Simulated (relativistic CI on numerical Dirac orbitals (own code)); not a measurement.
## Level scheme of Bh⁸²⁺

These numbers are calculated, not measured: Dirac-Coulomb-Breit CI, KLI orbitals optimised for each configuration, model QED, unscaled Slater integrals (own radial code, finite nucleus).

Configurations in the expansion (outside the closed core [Ne]): 3s²3p⁶3d⁷, 3s²3p⁵3d⁸, 3s²3p⁴3d⁹, 3s3p⁶3d⁸, 3p⁶3d⁹, 3s3p⁵3d⁹, 3s²3p⁶3d⁶4s, 3s²3p⁶3d⁶4p, 3s²3p⁴3d⁸4s, 3s²3p⁶3d⁶4d, 3s²3p⁵3d⁷4s, 3s²3p⁶3d⁶4f, 3s²3p⁴3d⁸4p, 3s²3p⁶3d⁵4s², 3s²3p⁵3d⁷4p, 3s²3p⁴3d⁸4d, 3s²3p⁶3d⁵4s4p, 3s3p⁵3d⁸4s, 3s²3p⁵3d⁷4d, 3s²3p⁶3d⁵4s4d, 3s²3p⁶3d⁶5s, 3s²3p⁶3d⁵4p², 3s²3p⁵3d⁶4s², 3s²3p⁵3d⁷4f, 3s3p⁶3d⁷4s, 3s²3p⁶3d⁶5p, 3s3p⁵3d⁸4d, 3s²3p⁶3d⁶5d, 3s²3p⁶3d⁶5f, 3p⁶3d⁸4s, 3s3p⁶3d⁷4p, 3p⁶3d⁸4p, 3s²3p⁵3d⁷5s, 3p⁶3d⁷4s². Levels of other configurations are missing.

The lowest level is 3s²3p⁶3d⁷ ⁴F9/2, with 51 % of that term; Hund's rules for 3s²3p⁶3d⁷ give ⁴F with J = 9/2, in agreement.

| No. | Configuration | Term | J | E (10³ cm⁻¹) | % | Next component (%) | jj configuration (%) |
| --- | --- | --- | --- | --- | --- | --- | --- |
| 1 | 3s²3p⁶3d⁷ | ⁴F | 9/2 | 0.0 | 51 | 41 ²G | 3d5/2^3 (100) |
| 2 | 3s²3p⁶3d⁷ | ²P | 3/2 | 184.7 | 49 | 30 ²D | 3d5/2^3 (100) |
| 3 | 3s²3p⁶3d⁷ | ²D | 5/2 | 295.3 | 54 | 21 ⁴P | 3d5/2^3 (100) |
| 4 | 3s²3p⁶3d⁷ | ⁴F | 7/2 | 3144.1 | 79 | 19 ²G | 3d3/2^3 3d5/2^4 (100) |
| 5 | 3s²3p⁶3d⁷ | ⁴F | 9/2 | 3207.5 | 42 | 38 ²H | 3d3/2^3 3d5/2^4 (100) |
| 6 | 3s²3p⁶3d⁷ | ⁴P | 3/2 | 3286.8 | 38 | 33 ²D | 3d3/2^3 3d5/2^4 (100) |
| 7 | 3s²3p⁶3d⁷ | ²H | 11/2 | 3305.4 | 100 |  | 3d3/2^3 3d5/2^4 (100) |
| 8 | 3s²3p⁶3d⁷ | ⁴P | 5/2 | 3317.7 | 52 | 28 ²D | 3d3/2^3 3d5/2^4 (100) |
| 9 | 3s²3p⁶3d⁷ | ²P | 1/2 | 3323.6 | 52 | 48 ⁴P | 3d3/2^3 3d5/2^4 (100) |
| 10 | 3s²3p⁶3d⁷ | ²F | 7/2 | 3430.4 | 65 | 32 ²G | 3d3/2^3 3d5/2^4 (100) |
| 11 | 3s²3p⁶3d⁷ | ²F | 5/2 | 3478.0 | 56 | 32 ²D | 3d3/2^3 3d5/2^4 (100) |
| 12 | 3s²3p⁶3d⁷ | ²D | 3/2 | 3741.1 | 89 | 8 ²P | 3d3/2^3 3d5/2^4 (100) |
| 13 | 3s²3p⁶3d⁷ | ⁴F | 5/2 | 6370.6 | 71 | 25 ²D | 3d3/2^2 3d5/2^5 (100) |
| 14 | 3s²3p⁶3d⁷ | ⁴P | 3/2 | 6437.5 | 37 | 36 ⁴F | 3d3/2^2 3d5/2^5 (100) |
| 15 | 3s²3p⁶3d⁷ | ²H | 9/2 | 6462.5 | 54 | 38 ²G | 3d3/2^2 3d5/2^5 (100) |
| 16 | 3s²3p⁶3d⁷ | ²G | 7/2 | 6497.6 | 49 | 34 ²F | 3d3/2^2 3d5/2^5 (100) |
| 17 | 3s²3p⁶3d⁷ | ⁴P | 1/2 | 6506.0 | 52 | 48 ²P | 3d3/2^2 3d5/2^5 (100) |
| 18 | 3s²3p⁶3d⁷ | ²D | 5/2 | 6850.2 | 62 | 24 ²F | 3d3/2^2 3d5/2^5 (100) |
| 19 | 3s²3p⁵3d⁸ | ⁴G° | 11/2 | 7720.6 | 84 | 16 ²H° | 3p3/2^3 3d5/2^4 (100) |
| 20 | 3s²3p⁵3d⁸ | ²D° | 5/2 | 7881.0 | 55 | 18 ⁴P° | 3p3/2^3 3d5/2^4 (100) |
| 21 | 3s²3p⁵3d⁸ | ²F° | 7/2 | 7899.5 | 52 | 40 ⁴D° | 3p3/2^3 3d5/2^4 (100) |
| 22 | 3s²3p⁵3d⁸ | ⁴F° | 9/2 | 7960.4 | 56 | 38 ²G° | 3p3/2^3 3d5/2^4 (100) |
| 23 | 3s²3p⁵3d⁸ | ²P° | 1/2 | 8136.4 | 57 | 27 ²S° | 3p3/2^3 3d5/2^4 (100) |
| 24 | 3s²3p⁵3d⁸ | ²F° | 7/2 | 8312.5 | 45 | 39 ⁴D° | 3p3/2^3 3d5/2^4 (99) |
| 25 | 3s²3p⁵3d⁸ | ²P° | 3/2 | 8340.4 | 61 | 13 ⁴D° | 3p3/2^3 3d5/2^4 (100) |
| 26 | 3s²3p⁵3d⁸ | ²D° | 5/2 | 8351.3 | 58 | 17 ²F° | 3p3/2^3 3d5/2^4 (100) |
| 27 | 3s²3p⁵3d⁸ | ²P° | 3/2 | 8478.3 | 46 | 28 ²D° | 3p3/2^3 3d5/2^4 (99) |
| 28 | 3s²3p⁶3d⁷ | ²D | 3/2 | 9686.7 | 48 | 31 ⁴F | 3d3/2 3d5/2^6 (100) |
| 29 | 3s²3p⁵3d⁸ | ⁴G° | 9/2 | 10955.3 | 63 | 23 ²G° | 3p3/2^3 3d3/2^3 3d5/2^5 (100) |
| 30 | 3s²3p⁵3d⁸ | ⁴F° | 7/2 | 11029.3 | 33 | 29 ⁴D° | 3p3/2^3 3d3/2^3 3d5/2^5 (100) |
| 31 | 3s²3p⁵3d⁸ | ⁴P° | 5/2 | 11186.7 | 41 | 24 ²F° | 3p3/2^3 3d3/2^3 3d5/2^5 (100) |
| 32 | 3s²3p⁵3d⁸ | ²D° | 3/2 | 11193.5 | 43 | 40 ⁴D° | 3p3/2^3 3d3/2^3 3d5/2^5 (100) |
| 33 | 3s²3p⁵3d⁸ | ²H° | 11/2 | 11195.4 | 84 | 16 ⁴G° | 3p3/2^3 3d3/2^3 3d5/2^5 (100) |
| 34 | 3s²3p⁵3d⁸ | ⁴D° | 5/2 | 11198.3 | 50 | 24 ²F° | 3p3/2^3 3d3/2^3 3d5/2^5 (100) |
| 35 | 3s²3p⁵3d⁸ | ²S° | 1/2 | 11206.2 | 37 | 23 ⁴P° | 3p3/2^3 3d3/2^3 3d5/2^5 (100) |
| 36 | 3s²3p⁵3d⁸ | ²G° | 7/2 | 11266.8 | 47 | 36 ²F° | 3p3/2^3 3d3/2^3 3d5/2^5 (100) |
| 37 | 3s²3p⁵3d⁸ | ²D° | 5/2 | 11398.5 | 36 | 33 ⁴D° | 3p3/2^3 3d3/2^3 3d5/2^5 (99) |
| 38 | 3s²3p⁵3d⁸ | ²G° | 7/2 | 11428.4 | 37 | 25 ⁴F° | 3p3/2^3 3d3/2^3 3d5/2^5 (99) |
| 39 | 3s²3p⁵3d⁸ | ⁴S° | 3/2 | 11466.8 | 39 | 26 ²P° | 3p3/2^3 3d3/2^3 3d5/2^5 (100) |
| 40 | 3s²3p⁵3d⁸ | ²G° | 9/2 | 11468.6 | 66 | 19 ²H° | 3p3/2^3 3d3/2^3 3d5/2^5 (100) |
| 41 | 3s²3p⁵3d⁸ | ²D° | 3/2 | 11597.4 | 55 | 17 ⁴P° | 3p3/2^3 3d3/2^3 3d5/2^5 (99) |
| 42 | 3s²3p⁵3d⁸ | ²F° | 5/2 | 11644.6 | 74 | 18 ²D° | 3p3/2^3 3d3/2^3 3d5/2^5 (100) |
| 43 | 3s²3p⁵3d⁸ | ²P° | 1/2 | 11675.0 | 67 | 24 ⁴D° | 3p3/2^3 3d3/2^3 3d5/2^5 (100) |
| 44 | 3s²3p⁵3d⁸ | ⁴D° | 3/2 | 14371.8 | 29 | 27 ⁴F° | 3p3/2^3 3d3/2^2 3d5/2^6 (100) |
| 45 | 3s²3p⁵3d⁸ | ²G° | 7/2 | 14466.6 | 37 | 29 ²F° | 3p3/2^3 3d3/2^2 3d5/2^6 (100) |
| 46 | 3s²3p⁵3d⁸ | ⁴D° | 1/2 | 14476.3 | 65 | 32 ²P° | 3p3/2^3 3d3/2^2 3d5/2^6 (100) |
| 47 | 3s²3p⁵3d⁸ | ²D° | 5/2 | 14477.0 | 28 | 25 ⁴F° | 3p3/2^3 3d3/2^2 3d5/2^6 (99) |
| 48 | 3s²3p⁵3d⁸ | ²P° | 3/2 | 14818.7 | 46 | 18 ⁴D° | 3p3/2^3 3d3/2^2 3d5/2^6 (100) |
| 49 | 3s²3p⁴3d⁹ | ²F | 7/2 | 15894.5 | 50 | 40 ⁴D | 3p3/2^2 3d5/2^5 (100) |
| 50 | 3s²3p⁴3d⁹ | ⁴F | 9/2 | 15914.0 | 68 | 32 ²G | 3p3/2^2 3d5/2^5 (100) |
| 51 | 3s²3p⁴3d⁹ | ²P | 1/2 | 16052.8 | 69 | 18 ²S | 3p3/2^2 3d5/2^5 (100) |
| 52 | 3s²3p⁴3d⁹ | ²D | 5/2 | 16298.4 | 71 | 21 ⁴D | 3p3/2^2 3d5/2^5 (100) |
| 53 | 3s²3p⁴3d⁹ | ²P | 3/2 | 16393.7 | 47 | 33 ²D | 3p3/2^2 3d5/2^5 (100) |
| 54 | 3s²3p⁴3d⁹ | ²D | 5/2 | 16445.2 | 51 | 27 ⁴P | 3p3/2^2 3d5/2^5 (99) |
| 55 | 3s²3p⁴3d⁹ | ⁴P | 3/2 | 19263.3 | 29 | 27 ²D | 3p3/2^2 3d3/2^3 3d5/2^6 (100) |
| 56 | 3s²3p⁴3d⁹ | ²F | 7/2 | 19352.4 | 37 | 31 ²G | 3p3/2^2 3d3/2^3 3d5/2^6 (100) |
| 57 | 3s²3p⁴3d⁹ | ⁴P | 1/2 | 19373.3 | 56 | 20 ²P | 3p3/2^2 3d3/2^3 3d5/2^6 (100) |
| 58 | 3s²3p⁴3d⁹ | ²F | 5/2 | 19376.3 | 34 | 27 ⁴D | 3p3/2^2 3d3/2^3 3d5/2^6 (99) |
| 59 | 3s²3p⁴3d⁹ | ²D | 3/2 | 19650.1 | 72 | 14 ⁴D | 3p3/2^2 3d3/2^3 3d5/2^6 (100) |
| 60 | 3s²3p⁵3d⁸ | ⁴D° | 7/2 | 25333.1 | 44 | 26 ²F° | 3p1/2 3p3/2^4 3d5/2^4 (100) |
| 61 | 3s²3p⁵3d⁸ | ²G° | 9/2 | 25442.1 | 44 | 23 ⁴G° | 3p1/2 3p3/2^4 3d5/2^4 (100) |
| 62 | 3s²3p⁵3d⁸ | ²P° | 3/2 | 25487.8 | 31 | 29 ²D° | 3p1/2 3p3/2^4 3d5/2^4 (100) |
| 63 | 3s²3p⁵3d⁸ | ²F° | 5/2 | 25547.5 | 39 | 32 ²D° | 3p1/2 3p3/2^4 3d5/2^4 (100) |
| 64 | 3s²3p⁵3d⁸ | ²P° | 1/2 | 25822.1 | 68 | 23 ⁴D° | 3p1/2 3p3/2^4 3d5/2^4 (100) |
| 65 | 3s²3p⁵3d⁸ | ⁴G° | 7/2 | 28271.9 | 48 | 23 ²G° | 3p1/2 3p3/2^4 3d3/2^3 3d5/2^5 (100) |
| 66 | 3s²3p⁵3d⁸ | ⁴F° | 5/2 | 28291.9 | 25 | 23 ²D° | 3p1/2 3p3/2^4 3d3/2^3 3d5/2^5 (100) |
| 67 | 3s²3p⁵3d⁸ | ⁴D° | 3/2 | 28368.3 | 40 | 25 ²D° | 3p1/2 3p3/2^4 3d3/2^3 3d5/2^5 (100) |
| 68 | 3s²3p⁵3d⁸ | ⁴P° | 1/2 | 28413.1 | 50 | 28 ⁴D° | 3p1/2 3p3/2^4 3d3/2^3 3d5/2^5 (100) |
| 69 | 3s²3p⁵3d⁸ | ²H° | 9/2 | 28438.7 | 61 | 30 ²G° | 3p1/2 3p3/2^4 3d3/2^3 3d5/2^5 (100) |
| 70 | 3s3p⁶3d⁸ | ⁴F | 9/2 | 28668.5 | 83 | 17 ²G | 3s 3d5/2^4 (100) |

Energies count from the lowest computed level; ° marks odd parity. Filled j subshells are mostly left out of the jj labels.

The mean weight of the leading LS term, summed over parents, in these 70 levels is 53 %, and that of the leading jj configuration (from the same eigenvectors) 100 %, so jj coupling describes them better and the LS labels are nominal.

At this charge energies of transitions that change n are usually good to better than 1 %, and those within a shell (Δn = 0) to a few per cent.

LS names give the leading component of a level, which can be under half, so a name can repeat, a term be missing and a line seem to break the LS rules.

Run time: the run behind this took 13 s of wall time on one thread (processor not recorded).
